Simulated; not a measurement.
The rubidium ion Rb+, configuration [Kr].

Method: Dirac Kohn-Sham, LDA (Slater exchange, Perdew-Zunger correlation), spin-unpolarised, spherical densities, point nucleus; computed with a radial shooting solver on a logarithmic mesh with Libxc functionals.

Energy parts (hartree):
| part | energy |
|---|---|
| total | -2977.74284 |
| kinetic | 3061.59112 |
| electron-nucleus | -7185.95274 |
| Hartree | 1243.70063 |
| exchange-correlation | -97.08185 |

Orbitals (lengths in bohr, moments of r in powers of bohr):
orbital  occ.  eigenvalue (hartree)     <r^2>  small-component weight
1s1/2       2             -551.6140  0.002192                1.80e-02
2s1/2       2             -73.87614   0.03733                3.60e-03
2p1/2       2             -67.08257   0.02850                3.60e-03
2p3/2       4             -64.85301   0.02992                3.51e-03
3s1/2       2             -11.12450    0.3007                8.95e-04
3p1/2       2              -8.69001    0.3071                8.45e-04
3p3/2       4              -8.35424    0.3197                8.19e-04
3d3/2       4              -4.07687    0.3360                7.02e-04
3d5/2       6              -4.01983    0.3408                6.95e-04
4s1/2       2              -1.38807     2.403                1.58e-04
4p1/2       2              -0.82331     3.304                1.18e-04
4p3/2       4              -0.78997     3.455                1.14e-04
5s1/2       0              -0.22123     20.36                2.24e-05
4d3/2       0              -0.13992     15.60                2.88e-05
4d5/2       0              -0.13871     15.84                2.84e-05

The highest occupied level is 4p3/2 at -21.496 eV. Summed over all electrons, <r^2> = 31.37 bohr^2, which gives a Langevin (diamagnetic) susceptibility term of -24.8 x 10^-6 cm^3/mol. For comparison, the ionisation energy in NIST's Atomic Spectra Database is 27.290 eV (measured). In exact Kohn-Sham theory the highest level is minus the ionisation energy, but local and semilocal functionals leave it too shallow, through self-interaction and a potential that decays too fast; potentials with the right tail come closer.

Cost: the calculation behind this needed 0.15 s on one thread (processor not recorded).
